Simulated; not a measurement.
Relaxation of CH2BF2N (7 atoms, charge 0, multiplicity 1), to a largest force component of 0.02 eV/Å in at most 50 steps.

All numbers below come from RHF/6-31G* in the program.

```xyz
7
Properties=species:S:1:pos:R:3
C -0.675 0.164 1.027
N 0.128 0.709 0.196
B 0.684 -0.071 -0.970
F 0.405 -1.437 -1.192
F 1.675 0.550 -1.853
H -1.073 -0.801 0.917
H -1.083 0.819 1.829
```

Problem. Where does it end, and by what steps?

Solution. The run converged. After 23 steps the energy has fallen by 1.023 eV; H6 moved furthest, 0.97 Å.

```csv
step,energy less start (eV),largest force component (eV/Å),accepted
0,0.0000,3.987,yes
1,-0.1781,3.532,yes
2,-0.5547,4.014,yes
3,-0.8508,1.577,yes
4,-0.8820,1.100,yes
5,-0.9361,0.571,yes
6,-0.9438,0.281,yes
7,-0.9493,0.247,yes
8,-0.9356,0.784,no
9,-0.9556,0.164,yes
10,-0.9589,0.185,yes
11,-0.9651,0.098,yes
12,-0.9694,0.087,yes
13,-0.9751,0.131,yes
14,-0.9467,0.933,no
15,-0.9836,0.271,yes
16,-0.9924,0.429,yes
17,-0.9921,0.779,no
18,-1.0035,0.321,yes
19,-1.0147,0.144,yes
20,-1.0216,0.110,yes
21,-1.0160,0.453,no
22,-1.0230,0.046,yes
23,-1.0231,0.012,yes
```

```xyz
7
Properties=species:S:1:pos:R:3
C -0.750 0.250 0.952
N 0.346 0.231 0.368
B 0.811 -0.223 -0.885
F 1.293 -1.437 -1.031
F 0.867 0.580 -1.922
H -1.671 -0.138 0.528
H -0.835 0.669 1.945
```

Time of the run: 19 s on 1 thread of AMD EPYC 9R45 (Zen 5) (shared host), peak memory 0.15 GiB.
